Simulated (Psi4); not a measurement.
gold atom (Au), doublet (core potentials on Au).

Psi4 was given this input:
```
memory 2 GB

molecule mol {
0 2
Au    0.000000    0.000000    0.000000
}

set {
  basis def2-sv(p)
  reference uhf
}

energy('scf')
print_variables()
```

Question: What does this run give for the dipole moment, <S^2>, number of basis functions, total energy?

Answer: 
The dipole moment comes out as 0.00 D, the <S^2> is 0.753 and the number of basis functions is 25. The total energy comes out as -134.7852 Eh.

These values belong to the state on which the SCF converged, which isn't shown to be the lowest.
